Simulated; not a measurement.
Input (B3LYP-D3(BJ)/def2-TZVP):

Input:
```yaml
crystal:
  periodic: [false, false, false]
  atoms:
    - {symbol: Sn, position_ang: [-0.51673960, -0.10948476, 0.41722475]}
    - {symbol: O, position_ang: [0.86001969, 0.31706880, -0.79175868]}
    - {symbol: O, position_ang: [-2.00896378, -0.00712035, 1.33146526]}
    - {symbol: H, position_ang: [1.68293666, -0.18189820, -0.98557864]}
basis:
  gaussian:
    orbitals: def2-TZVP
hamiltonian:
  xc: b3lyp
  dispersion: d3bj
total_charge: 1
relax: {f_tol: 0.002, max_steps: 150}
```

Output:

```
Functional definition: B3LYP
integrals: 0.03 GiB planned
778 factors; their error is unknown
mean field: 0.34 GiB planned
mean field evaluation 1: about -9900.3565 eV, gradient 1.4e2 eV
mean field evaluation 2: about -9712.5668 eV, gradient 2.5e2 eV
mean field evaluation 4: about -9932.2933 eV, gradient 4.0e1 eV
mean field evaluation 8: about -9935.3147 eV, gradient 4.5e-1 eV
mean field evaluation 16: about -9935.3822 eV, gradient 3.7e-3 eV
mean field -9935.38217998 eV, -365.1185606703 hartree, gradient 3.4e-5 eV, S^2 0.000000; 0 other end points of the search recorded, 0 dependent functions left out
the calculation of the forces begins
reference -9935.38238126 eV, -365.1185680673 hartree; 19, 19 occupied and 99, 99 virtual orbitals, 778 factors
relax step   1: F+E_penalty+E_count = -9935.49023134 eV  Δ(F+E_penalty+E_count) = +0.000e0 eV  max|allowed force component| = 1.627e0 eV/Å  Δτ_max = 0.0000 Å  (32 SCF iters, accepted)
these checks for a lower state are left out or cut short: starts, cluster_reference, orbital_swaps, neighbouring_geometries, increment
integrals: 0.03 GiB planned
778 factors; their error is unknown
mean field: 0.34 GiB planned
mean field -9935.45074810 eV, -365.1210805021 hartree, gradient 1.3e-5 eV, S^2 0.000000; 0 other end points of the search recorded, 0 dependent functions left out
the calculation of the forces begins
reference -9935.45095006 eV, -365.1210879241 hartree; 19, 19 occupied and 99, 99 virtual orbitals, 778 factors
relax step   2: F+E_penalty+E_count = -9935.55879309 eV  Δ(F+E_penalty+E_count) = -6.856e-2 eV  max|allowed force component| = 3.978e-1 eV/Å  Δτ_max = 0.0590 Å  (34 SCF iters, accepted)
these checks for a lower state are left out or cut short: starts, cluster_reference, orbital_swaps, neighbouring_geometries, increment
integrals: 0.03 GiB planned
778 factors; their error is unknown
mean field: 0.34 GiB planned
mean field evaluation 32: about -9935.4681 eV, gradient 1.2e-3 eV
mean field -9935.46806150 eV, -365.1217167580 hartree, gradient 1.7e-5 eV, S^2 0.000000; 0 other end points of the search recorded, 0 dependent functions left out
the calculation of the forces begins
reference -9935.46826436 eV, -365.1217242128 hartree; 19, 19 occupied and 99, 99 virtual orbitals, 778 factors
relax step   3: F+E_penalty+E_count = -9935.57608744 eV  Δ(F+E_penalty+E_count) = -1.729e-2 eV  max|allowed force component| = 3.876e-1 eV/Å  Δτ_max = 0.0649 Å  (34 SCF iters, accepted)
these checks for a lower state are left out or cut short: starts, cluster_reference, orbital_swaps, neighbouring_geometries, increment
integrals: 0.03 GiB planned
778 factors; their error is unknown
mean field: 0.34 GiB planned
mean field -9935.47162697 eV, -365.1218477867 hartree, gradient 1.3e-5 eV, S^2 0.000000; 0 other end points of the search recorded, 0 dependent functions left out
the calculation of the forces begins
reference -9935.47182996 eV, -365.1218552465 hartree; 19, 19 occupied and 99, 99 virtual orbitals, 778 factors
relax step   4: F+E_penalty+E_count = -9935.57971011 eV  Δ(F+E_penalty+E_count) = -3.623e-3 eV  max|allowed force component| = 1.431e-1 eV/Å  Δτ_max = 0.0214 Å  (35 SCF iters, accepted)
these checks for a lower state are left out or cut short: starts, cluster_reference, orbital_swaps, neighbouring_geometries, increment
integrals: 0.03 GiB planned
778 factors; their error is unknown
mean field: 0.34 GiB planned
mean field -9935.47192317 eV, -365.1218586718 hartree, gradient 2.6e-5 eV, S^2 0.000000; 0 other end points of the search recorded, 0 dependent functions left out
the calculation of the forces begins
reference -9935.47212621 eV, -365.1218661332 hartree; 19, 19 occupied and 99, 99 virtual orbitals, 778 factors
relax step   5: F+E_penalty+E_count = -9935.58000642 eV  Δ(F+E_penalty+E_count) = -2.963e-4 eV  max|allowed force component| = 1.327e-2 eV/Å  Δτ_max = 0.0061 Å  (35 SCF iters, accepted)
these checks for a lower state are left out or cut short: starts, cluster_reference, orbital_swaps, neighbouring_geometries, increment
integrals: 0.03 GiB planned
778 factors; their error is unknown
mean field: 0.34 GiB planned
mean field -9935.47192252 eV, -365.1218586480 hartree, gradient 2.6e-5 eV, S^2 0.000000; 0 other end points of the search recorded, 0 dependent functions left out
the calculation of the forces begins
reference -9935.47212556 eV, -365.1218661094 hartree; 19, 19 occupied and 99, 99 virtual orbitals, 778 factors
relax step   6: F+E_penalty+E_count = -9935.58001152 eV  Δ(F+E_penalty+E_count) = -5.105e-6 eV  max|allowed force component| = 1.510e-3 eV/Å  Δτ_max = 0.0008 Å  (36 SCF iters, accepted)
integrals: 0.03 GiB planned
778 factors; their error is unknown
mean field: 0.34 GiB planned
mean field evaluation 64: about -9900.4679 eV, gradient 1.4e2 eV
mean field -9935.47192252 eV, -365.1218586480 hartree, gradient 2.6e-5 eV, S^2 0.000000; 1 other end points of the search recorded, 0 dependent functions left out
the calculation of the forces begins
reference -9935.47212556 eV, -365.1218661094 hartree; 19, 19 occupied and 99, 99 virtual orbitals, 778 factors
Total energy: -9935.58021455 eV, -365.1258383067 hartree
Atom 0 at    -0.525745     0.011961     0.337971 Å, force    -0.000796    -0.000921     0.001171 eV/Å
Atom 1 at     0.893933     0.371917    -0.852636 Å, force     0.000320     0.001510    -0.001270 eV/Å
Atom 2 at    -1.980562    -0.097314     1.375972 Å, force     0.000079     0.000243    -0.000222 eV/Å
Atom 3 at     1.629627    -0.267998    -0.889954 Å, force     0.000397    -0.000832     0.000322 eV/Å
Dipole moment:     0.742823    -0.222495    -0.334806 e Å
```
